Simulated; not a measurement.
A geometry optimisation was started from the structure below. C3H8Ge2, drawn as C/[CH]=[GeH]\[CH2][GeH].

```xyz
13

C      1.5040     0.3942     0.4396
Ge     0.3712     0.3642    -1.1530
C     -1.4806     0.2548    -0.8054
C     -1.8906     0.2032     0.6133
Ge     3.1996    -0.5321     0.1161
H      1.7709     1.4269     0.7468
H      1.0114    -0.1777     1.2476
H      0.8174    -0.6605    -2.3200
H     -2.1204     0.2367    -1.6533
H     -1.9697    -0.8535     0.9881
H     -2.8953     0.6410     0.7175
H     -1.1315     0.7265     1.2302
H      2.8137    -2.0237    -0.1676
```
Charge 0, spin multiplicity 1.

Calculation: PBE0-D3(BJ)/def2-TZVP, restricted.

After 35 energy evaluations the energy has fallen by 35.4 kcal/mol and it rearranges, SMILES C[C@@H]1[Ge@H]2[CH2][Ge@@H]12. Against the intended bonding: Newly counted as bonds: Ge2–Ge5 (3.23 → 2.69 Å), C3–Ge5 (4.83 → 1.97 Å). The end point (C1): minimum.

Final geometry:
```xyz
13

C      2.1009     0.6170    -0.0812
Ge     0.3427     1.4915    -0.5931
C     -0.7290    -0.2736    -0.4070
C     -1.8842    -0.5330     0.5261
Ge     1.0058    -0.9891     0.2057
H      2.7548     0.7337    -0.9413
H      2.6258     0.8272     0.8486
H      0.5776     1.3187    -2.1508
H     -1.0082    -0.4350    -1.4487
H     -2.2450    -1.5617     0.4313
H     -2.7248     0.1204     0.2764
H     -1.6213    -0.3564     1.5700
H      0.8049    -0.9598     1.7638
```

Another start of this set ends 22.7 kcal/mol lower at this level (bonds 2 C–C, 2 C–Ge, 6 C–H, 1 Ge–Ge, 4 Ge–H; C1). Bonds are judged by distance (1.2 times the sum of covalent radii, 1.32 for bridging hydrogen, 1.5 where pieces are held stiffly; atoms across a flat four-ring of two O, N, S or halogen bridges, and doubly bridged s-block atoms, are not joined).
